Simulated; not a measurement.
Nudged elastic band run: FH7O4PTa

input.yaml

```yaml
crystal:
  periodic: [false, false, false]
  atoms:
    - { symbol: Ta, position_ang: [-0.107916, -0.574944, -0.417062] }
    - { symbol: O, position_ang: [1.557763, -1.2766, -1.019411] }
    - { symbol: H, position_ang: [2.321268, -1.436641, -0.485219] }
    - { symbol: O, position_ang: [0.587833, -0.602981, 1.394857] }
    - { symbol: H, position_ang: [0.246277, -0.927556, 2.21195] }
    - { symbol: O, position_ang: [-0.953371, -0.909448, -2.074495] }
    - { symbol: H, position_ang: [-1.571669, -1.309552, -2.659159] }
    - { symbol: O, position_ang: [-0.180369, 1.301949, -0.503981] }
    - { symbol: H, position_ang: [0.142519, 1.971229, 0.088711] }
    - { symbol: F, position_ang: [-1.569205, -1.515595, 0.386114] }
    - { symbol: P, position_ang: [1.377155, 3.12488, 2.22065] }
    - { symbol: H, position_ang: [0.872963, 2.703828, 3.468402] }
    - { symbol: H, position_ang: [1.614521, 4.464422, 2.591848] }
    - { symbol: H, position_ang: [2.696532, 2.66961, 2.420796] }
basis:
  gaussian: { orbitals: def2-SVP }
hamiltonian:
  xc: hf
neb:
  order_check: false
  images: 7
  f_tol: 0.03
  max_iterations: 60
  final_atoms:
    - { symbol: Ta, position_ang: [-0.1520092, 0.19467305, 0.27127826] }
    - { symbol: O, position_ang: [2.1734319, -0.23679799, 0.28441193] }
    - { symbol: H, position_ang: [2.36592106, -1.16460456, 0.21762742] }
    - { symbol: O, position_ang: [-0.11795383, -0.28742799, 2.12047208] }
    - { symbol: H, position_ang: [0.02258314, -0.11221826, 3.03280443] }
    - { symbol: O, position_ang: [0.10813092, 0.91990422, -1.45009491] }
    - { symbol: H, position_ang: [0.42014298, 1.50749863, -2.11335041] }
    - { symbol: O, position_ang: [-2.01971837, 0.42590009, 0.24425242] }
    - { symbol: H, position_ang: [-2.70026064, 0.29111225, 0.88452775] }
    - { symbol: F, position_ang: [0.17477557, -1.62005234, -0.27443331] }
    - { symbol: P, position_ang: [0.69041026, 2.53494245, 1.16316766] }
    - { symbol: H, position_ang: [1.59856071, 2.1532585, 2.1800629] }
    - { symbol: H, position_ang: [1.67110801, 2.88907021, 0.2093005] }
    - { symbol: H, position_ang: [2.79917849, 0.18734275, 0.85397428] }
  initial_path:
    images:
      - { positions_ang: [[-0.107916, -0.574944, -0.417062], [1.557763, -1.2766, -1.019411], [2.321268, -1.436641, -0.485219], [0.587833, -0.602981, 1.394857], [0.246277, -0.927556, 2.21195], [-0.953371, -0.909448, -2.074495], [-1.571669, -1.309552, -2.659159], [-0.180369, 1.301949, -0.503981], [0.142519, 1.971229, 0.088711], [-1.569205, -1.515595, 0.386114], [1.377155, 3.12488, 2.22065], [0.872963, 2.703828, 3.468402], [1.614521, 4.464422, 2.591848], [2.696532, 2.66961, 2.420796]] }
      - { positions_ang: [[-0.09134677, -0.42868341, -0.30509672], [1.74940031, -0.96996405, -0.7880392], [2.41325994, -1.22375927, -0.19366487], [0.45711591, -0.44707847, 1.55813193], [0.13608006, -0.91772718, 2.25995987], [-0.75208896, -0.68219411, -2.05246087], [-1.38301431, -1.15612696, -2.56560863], [-0.38679074, 1.42257337, -0.35985977], [-0.25102365, 1.95731989, 0.31127229], [-1.43862756, -1.54575804, 0.31271558], [1.27821694, 2.8933604, 2.03679883], [1.01578954, 2.46585363, 3.28908371], [1.7254911, 4.0440663, 2.13577404], [2.5618392, 2.2707189, 1.9849948]] }
      - { positions_ang: [[-0.07477755, -0.28242283, -0.19313144], [1.94103761, -0.6633281, -0.5566674], [2.50525187, -1.01087755, 0.09788925], [0.32639882, -0.29117593, 1.72140686], [0.02588311, -0.90789837, 2.30796973], [-0.55080691, -0.45494022, -2.03042673], [-1.19435962, -1.00270192, -2.47205825], [-0.59321248, 1.54319774, -0.21573854], [-0.6445663, 1.94341079, 0.53383358], [-1.30805012, -1.57592108, 0.23931716], [1.17927888, 2.6618408, 1.85294765], [1.15861608, 2.22787926, 3.10976543], [1.83646121, 3.6237106, 1.67970009], [2.4271464, 1.87182781, 1.5491936]] }
      - { positions_ang: [[-0.05820832, -0.13616224, -0.08116616], [2.13267492, -0.35669215, -0.32529559], [2.59724381, -0.79799582, 0.38944338], [0.19568173, -0.1352734, 1.88468179], [-0.08431383, -0.89806955, 2.3559796], [-0.34952487, -0.22768633, -2.0083926], [-1.00570493, -0.84927689, -2.37850788], [-0.79963422, 1.66382211, -0.0716173], [-1.03810896, 1.92950168, 0.75639488], [-1.17747269, -1.60608412, 0.16591874], [1.08034082, 2.43032121, 1.66909648], [1.30144262, 1.98990489, 2.93044714], [1.94743131, 3.2033549, 1.22362613], [2.2924536, 1.47293671, 1.1133924]] }
      - { positions_ang: [[-0.04163909, 0.01009835, 0.03079912], [2.32431222, -0.0500562, -0.09392379], [2.68923574, -0.5851141, 0.6809975], [0.06496465, 0.02062913, 2.04795672], [-0.19451078, -0.88824074, 2.40398947], [-0.14824283, -0.00043244, -1.98635847], [-0.81705024, -0.69585185, -2.2849575], [-1.00605595, 1.78444649, 0.07250393], [-1.43165161, 1.91559257, 0.97895617], [-1.04689525, -1.63624716, 0.09252032], [0.98140277, 2.19880161, 1.4852453], [1.44426916, 1.75193052, 2.75112886], [2.05840141, 2.7829992, 0.76755218], [2.1577608, 1.07404562, 0.6775912]] }
      - { positions_ang: [[-0.06923162, 0.05624202, 0.09091891], [2.28659214, -0.09674165, 0.00066014], [2.60840707, -0.72998671, 0.56515498], [0.01923503, -0.05638515, 2.06608556], [-0.1402373, -0.69423512, 2.56119321], [-0.08414939, 0.22965173, -1.85229258], [-0.50775194, -0.14501423, -2.24205573], [-1.25947156, 1.44480989, 0.11544105], [-1.74880387, 1.50947249, 0.95534906], [-0.74147754, -1.63219845, 0.00078191], [0.90865464, 2.28283682, 1.40472589], [1.48284205, 1.85226251, 2.60836237], [1.96157806, 2.80951695, 0.62798926], [2.31811522, 0.8523699, 0.72168697]] }
      - { positions_ang: [[-0.09682415, 0.1023857, 0.15103869], [2.24887206, -0.1434271, 0.09524407], [2.5275784, -0.87485933, 0.44931246], [-0.02649459, -0.13339943, 2.0842144], [-0.08596382, -0.5002295, 2.71839695], [-0.02005595, 0.45973589, -1.71822669], [-0.19845363, 0.40582339, -2.19915396], [-1.51288716, 1.10517329, 0.15837818], [-2.06595613, 1.10335241, 0.93174196], [-0.43605984, -1.62814975, -0.0909565], [0.83590651, 2.36687203, 1.32420648], [1.52141493, 1.95259451, 2.46559588], [1.86475471, 2.83603471, 0.48842634], [2.47846964, 0.63069418, 0.76578274]] }
      - { positions_ang: [[-0.12441667, 0.14852938, 0.21115848], [2.21115198, -0.19011254, 0.189828], [2.44674973, -1.01973194, 0.33346994], [-0.07222421, -0.21041371, 2.10234324], [-0.03169034, -0.30622388, 2.87560069], [0.04403749, 0.68982005, -1.5841608], [0.11084467, 0.95666101, -2.15625218], [-1.76630276, 0.76553669, 0.2013153], [-2.38310839, 0.69723233, 0.90813485], [-0.13064213, -1.62410104, -0.1826949], [0.76315839, 2.45090724, 1.24368707], [1.55998782, 2.0529265, 2.32282939], [1.76793136, 2.86255246, 0.34886342], [2.63882407, 0.40901847, 0.80987851]] }
      - { positions_ang: [[-0.1520092, 0.19467305, 0.27127826], [2.1734319, -0.23679799, 0.28441193], [2.36592106, -1.16460456, 0.21762742], [-0.11795383, -0.28742799, 2.12047208], [0.02258314, -0.11221826, 3.03280443], [0.10813092, 0.91990422, -1.45009491], [0.42014298, 1.50749863, -2.11335041], [-2.01971837, 0.42590009, 0.24425242], [-2.70026064, 0.29111225, 0.88452775], [0.17477557, -1.62005234, -0.27443331], [0.69041026, 2.53494245, 1.16316766], [1.59856071, 2.1532585, 2.1800629], [1.67110801, 2.88907021, 0.2093005], [2.79917849, 0.18734275, 0.85397428]] }
```

Run as:

```bash
$ dft run input.yaml --threads 4 --pin off --max-ram 5120MiB --backend cpu --events-out ev --progress --plain --runs-dir out
```

Output, in part (warnings, iteration lines):

```
NEB end point (image 0): max|allowed force component| = 2.664e-2 eV/Å (the criterion of neb.relax_end_points is 1.000e-2)
NEB end point (image 8): max|allowed force component| = 1.453e-2 eV/Å (the criterion of neb.relax_end_points is 1.000e-2)
NEB iter   1: max|band force component| = 1.445e2 eV/Å  barrier→ = 24.5710 eV  barrier← = 23.8148 eV  Δτ_max = 0.2000 Å  (363 SCF iters)
NEB iter   2: max|band force component| = 5.126e1 eV/Å  barrier→ = 8.4428 eV  barrier← = 7.6867 eV  Δτ_max = 0.1993 Å  (301 SCF iters)
NEB iter   3: max|band force component| = 2.654e1 eV/Å  barrier→ = 3.7876 eV  barrier← = 3.0314 eV  Δτ_max = 0.1991 Å  (297 SCF iters)
NEB iter   4: max|band force component| = 1.096e1 eV/Å  barrier→ = 2.5902 eV  barrier← = 1.8341 eV  Δτ_max = 0.1972 Å  (288 SCF iters)
NEB iter   5: max|band force component| = 5.490e0 eV/Å  barrier→ = 2.1278 eV  barrier← = 1.3716 eV  Δτ_max = 0.2000 Å  (293 SCF iters)
NEB iter   6: max|band force component| = 2.018e0 eV/Å  barrier→ = 2.0614 eV  barrier← = 1.3053 eV  Δτ_max = 0.1987 Å  (282 SCF iters)
NEB iter   7: max|band force component| = 1.646e0 eV/Å  barrier→ = 2.0515 eV  barrier← = 1.2954 eV  Δτ_max = 0.2000 Å  (278 SCF iters)
NEB iter   8: max|band force component| = 1.497e0 eV/Å  barrier→ = 1.8536 eV  barrier← = 1.0975 eV  Δτ_max = 0.1997 Å  (287 SCF iters)
NEB iter   9: max|band force component| = 1.258e0 eV/Å  barrier→ = 1.7938 eV  barrier← = 1.0376 eV  Δτ_max = 0.2000 Å  (272 SCF iters)
NEB iter  10: max|band force component| = 9.117e-1 eV/Å  barrier→ = 1.7839 eV  barrier← = 1.0277 eV  Δτ_max = 0.2000 Å  (278 SCF iters)
NEB iter  11: max|band force component| = 5.005e-1 eV/Å  barrier→ = 1.7388 eV  barrier← = 0.9826 eV  Δτ_max = 0.2000 Å  (287 SCF iters)
NEB iter  12: max|band force component| = 4.729e0 eV/Å  barrier→ = 1.9367 eV  barrier← = 1.1806 eV  Δτ_max = 0.1027 Å  (279 SCF iters)
NEB iter  13: max|band force component| = 1.850e0 eV/Å  barrier→ = 1.7432 eV  barrier← = 0.9870 eV  Δτ_max = 0.2000 Å  (276 SCF iters)
NEB iter  14: max|band force component| = 6.677e0 eV/Å  barrier→ = 2.6631 eV  barrier← = 1.9070 eV  Δτ_max = 0.1019 Å  (287 SCF iters)
NEB iter  15: max|band force component| = 1.519e0 eV/Å  barrier→ = 1.7029 eV  barrier← = 0.9468 eV  Δτ_max = 0.2000 Å  (285 SCF iters)
NEB iter  16: max|band force component| = 7.084e-1 eV/Å  barrier→ = 1.6856 eV  barrier← = 0.9294 eV  Δτ_max = 0.2000 Å  (273 SCF iters)
NEB iter  17: max|band force component| = 8.730e-1 eV/Å  barrier→ = 1.5888 eV  barrier← = 0.8326 eV  Δτ_max = 0.1009 Å  (275 SCF iters)
NEB iter  18: max|band force component| = 3.263e-1 eV/Å  barrier→ = 1.5143 eV  barrier← = 0.7582 eV  CI = image 5  Δτ_max = 0.1993 Å  (278 SCF iters)
NEB iter  19: max|band force component| = 3.539e-1 eV/Å  barrier→ = 1.5440 eV  barrier← = 0.7878 eV  CI = image 5  Δτ_max = 0.1006 Å  (278 SCF iters)
NEB iter  20: max|band force component| = 4.794e-1 eV/Å  barrier→ = 1.5728 eV  barrier← = 0.8166 eV  CI = image 5  Δτ_max = 0.0999 Å  (281 SCF iters)
NEB iter  21: max|band force component| = 6.937e-1 eV/Å  barrier→ = 1.6089 eV  barrier← = 0.8528 eV  CI = image 5  Δτ_max = 0.2000 Å  (279 SCF iters)
NEB iter  22: max|band force component| = 6.271e-1 eV/Å  barrier→ = 1.7200 eV  barrier← = 0.9638 eV  CI = image 5  Δτ_max = 0.2000 Å  (276 SCF iters)
NEB iter  23: max|band force component| = 1.415e0 eV/Å  barrier→ = 1.9650 eV  barrier← = 1.2089 eV  CI = image 5  Δτ_max = 0.1002 Å  (276 SCF iters)
NEB iter  24: max|band force component| = 1.369e0 eV/Å  barrier→ = 2.1128 eV  barrier← = 1.3566 eV  CI = image 5  Δτ_max = 0.2000 Å  (278 SCF iters)
NEB iter  25: max|band force component| = 1.758e0 eV/Å  barrier→ = 2.5854 eV  barrier← = 1.8292 eV  CI = image 5  Δτ_max = 0.1998 Å  (278 SCF iters)
NEB iter  26: max|band force component| = 1.748e0 eV/Å  barrier→ = 2.7751 eV  barrier← = 2.0190 eV  CI = image 5  Δτ_max = 0.2000 Å  (283 SCF iters)
NEB iter  27: max|band force component| = 1.035e0 eV/Å  barrier→ = 2.8652 eV  barrier← = 2.1091 eV  CI = image 5  Δτ_max = 0.2000 Å  (286 SCF iters)
NEB iter  28: max|band force component| = 5.363e-1 eV/Å  barrier→ = 2.8141 eV  barrier← = 2.0579 eV  CI = image 5  Δτ_max = 0.2000 Å  (281 SCF iters)
NEB iter  29: max|band force component| = 1.226e0 eV/Å  barrier→ = 2.7128 eV  barrier← = 1.9567 eV  CI = image 5  Δτ_max = 0.1023 Å  (280 SCF iters)
NEB iter  30: max|band force component| = 5.460e-1 eV/Å  barrier→ = 2.6576 eV  barrier← = 1.9015 eV  CI = image 5  Δτ_max = 0.2000 Å  (274 SCF iters)
NEB iter  31: max|band force component| = 9.724e-1 eV/Å  barrier→ = 2.5720 eV  barrier← = 1.8159 eV  CI = image 5  Δτ_max = 0.1027 Å  (284 SCF iters)
NEB iter  32: max|band force component| = 2.082e-1 eV/Å  barrier→ = 2.5256 eV  barrier← = 1.7695 eV  CI = image 5  Δτ_max = 0.2000 Å  (277 SCF iters)
NEB iter  33: max|band force component| = 9.291e-1 eV/Å  barrier→ = 2.4639 eV  barrier← = 1.7077 eV  CI = image 5  Δτ_max = 0.1011 Å  (279 SCF iters)
NEB iter  34: max|band force component| = 2.369e-1 eV/Å  barrier→ = 2.4268 eV  barrier← = 1.6707 eV  CI = image 5  Δτ_max = 0.2000 Å  (273 SCF iters)
NEB iter  35: max|band force component| = 1.433e0 eV/Å  barrier→ = 2.3753 eV  barrier← = 1.6191 eV  CI = image 5  Δτ_max = 0.1014 Å  (274 SCF iters)
NEB iter  36: max|band force component| = 3.407e-1 eV/Å  barrier→ = 2.3371 eV  barrier← = 1.5810 eV  CI = image 5  Δτ_max = 0.2000 Å  (275 SCF iters)
NEB iter  37: max|band force component| = 8.563e-1 eV/Å  barrier→ = 2.3679 eV  barrier← = 1.6117 eV  CI = image 5  Δτ_max = 0.1000 Å  (270 SCF iters)
NEB iter  38: max|band force component| = 7.169e-1 eV/Å  barrier→ = 2.2874 eV  barrier← = 1.5313 eV  CI = image 5  Δτ_max = 0.2000 Å  (274 SCF iters)
NEB iter  39: max|band force component| = 1.089e0 eV/Å  barrier→ = 2.2824 eV  barrier← = 1.5263 eV  CI = image 5  Δτ_max = 0.1009 Å  (278 SCF iters)
NEB iter  40: max|band force component| = 4.833e-1 eV/Å  barrier→ = 2.2345 eV  barrier← = 1.4784 eV  CI = image 5  Δτ_max = 0.2000 Å  (273 SCF iters)
NEB iter  41: max|band force component| = 8.744e-1 eV/Å  barrier→ = 2.1675 eV  barrier← = 1.4114 eV  CI = image 5  Δτ_max = 0.1019 Å  (278 SCF iters)
NEB iter  42: max|band force component| = 4.966e-1 eV/Å  barrier→ = 2.1263 eV  barrier← = 1.3702 eV  CI = image 5  Δτ_max = 0.2000 Å  (274 SCF iters)
NEB iter  43: max|band force component| = 6.593e-1 eV/Å  barrier→ = 2.0333 eV  barrier← = 1.2771 eV  CI = image 5  Δτ_max = 0.1024 Å  (282 SCF iters)
NEB iter  44: max|band force component| = 3.916e-1 eV/Å  barrier→ = 1.9915 eV  barrier← = 1.2354 eV  CI = image 5  Δτ_max = 0.1007 Å  (276 SCF iters)
NEB iter  45: max|band force component| = 3.528e-1 eV/Å  barrier→ = 1.9993 eV  barrier← = 1.2431 eV  CI = image 5  Δτ_max = 0.1002 Å  (275 SCF iters)
NEB iter  46: max|band force component| = 2.176e-1 eV/Å  barrier→ = 1.9623 eV  barrier← = 1.2061 eV  CI = image 5  Δτ_max = 0.1004 Å  (275 SCF iters)
NEB iter  47: max|band force component| = 3.359e-1 eV/Å  barrier→ = 1.9514 eV  barrier← = 1.1953 eV  CI = image 5  Δτ_max = 0.0502 Å  (278 SCF iters)
NEB iter  48: max|band force component| = 1.953e-1 eV/Å  barrier→ = 1.9457 eV  barrier← = 1.1896 eV  CI = image 5  Δτ_max = 0.0500 Å  (282 SCF iters)
NEB iter  49: max|band force component| = 1.651e-1 eV/Å  barrier→ = 1.9388 eV  barrier← = 1.1826 eV  CI = image 5  Δτ_max = 0.0502 Å  (279 SCF iters)
NEB iter  50: max|band force component| = 2.018e-1 eV/Å  barrier→ = 1.9369 eV  barrier← = 1.1807 eV  CI = image 5  Δτ_max = 0.0251 Å  (278 SCF iters)
NEB iter  51: max|band force component| = 1.069e-1 eV/Å  barrier→ = 1.9290 eV  barrier← = 1.1729 eV  CI = image 5  Δτ_max = 0.0502 Å  (283 SCF iters)
NEB iter  52: max|band force component| = 8.784e-2 eV/Å  barrier→ = 1.9258 eV  barrier← = 1.1697 eV  CI = image 5  Δτ_max = 0.0502 Å  (279 SCF iters)
NEB iter  53: max|band force component| = 8.431e-2 eV/Å  barrier→ = 1.9225 eV  barrier← = 1.1663 eV  CI = image 5  Δτ_max = 0.0502 Å  (281 SCF iters)
NEB iter  54: max|band force component| = 8.761e-2 eV/Å  barrier→ = 1.9187 eV  barrier← = 1.1626 eV  CI = image 5  Δτ_max = 0.0502 Å  (281 SCF iters)
NEB iter  55: max|band force component| = 8.396e-2 eV/Å  barrier→ = 1.9147 eV  barrier← = 1.1586 eV  CI = image 5  Δτ_max = 0.0503 Å  (283 SCF iters)
NEB iter  56: max|band force component| = 6.820e-2 eV/Å  barrier→ = 1.9116 eV  barrier← = 1.1555 eV  CI = image 5  Δτ_max = 0.0504 Å  (278 SCF iters)
NEB iter  57: max|band force component| = 9.028e-2 eV/Å  barrier→ = 1.9086 eV  barrier← = 1.1524 eV  CI = image 5  Δτ_max = 0.0251 Å  (278 SCF iters)
NEB iter  58: max|band force component| = 8.619e-2 eV/Å  barrier→ = 1.9060 eV  barrier← = 1.1499 eV  CI = image 5  Δτ_max = 0.0251 Å  (285 SCF iters)
NEB iter  59: max|band force component| = 5.920e-2 eV/Å  barrier→ = 1.9041 eV  barrier← = 1.1479 eV  CI = image 5  Δτ_max = 0.0250 Å  (283 SCF iters)
NEB iter  60: max|band force component| = 6.815e-2 eV/Å  barrier→ = 1.9023 eV  barrier← = 1.1462 eV  CI = image 5  Δτ_max = 0.0125 Å  (283 SCF iters)
Error: NEB band did not converge after 60 iterations: max|band force component| = 6.82e-2 eV/Å (threshold 3.0e-2); raise `neb.max_iterations` in a new run, which can start from the last band evaluated (`neb.initial_path`, with `crystal.atoms` and `neb.final_atoms` set to its first and last images), …
```

The run ended unconverged. The band didn't meet its force threshold, so its energies are provisional: the largest band force was still 0.07 eV/Å, and over the last iterations the top stayed at 1.91 eV. Neighbouring images lie up to 3.0 Å apart, so the band is torn or far too coarse. Inner images lie below an end point, which means an intermediate or an end that isn't the lowest structure nearby. The orbitals stay closed-shell, which can raise the energy where a bond breaks towards radicals; this wasn't checked here.

Final band (atoms are numbered from 1 in the order of the input):

```
image  path coordinate (Å)  energy (eV)  P11–H14 (Å)  Ta1–P11 (Å)  O2–H14 (Å)
    0                 0.00         0.00         1.41         4.78        5.36
    1                 2.61        -0.09         1.41         5.14        5.33
    2                 5.23        -0.10         1.41         4.84        4.00
    3                 7.85        -0.09         1.41         4.67        3.98
    4                10.47        -0.05         1.41         4.01        3.10
    5                13.09         1.90         1.69         2.82        1.25
    6                16.09         1.04         3.32         2.61        0.95
    7                19.09         1.09         3.18         2.67        0.95
    8                22.09         0.76         3.17         2.64        0.95
```

Time of the run: 31 min on 4 threads of Intel(R) Xeon(R) Platinum 8259CL CPU @ 2.50GHz (Skylake/Cascade Lake) (shared host), peak memory 0.57 GiB.
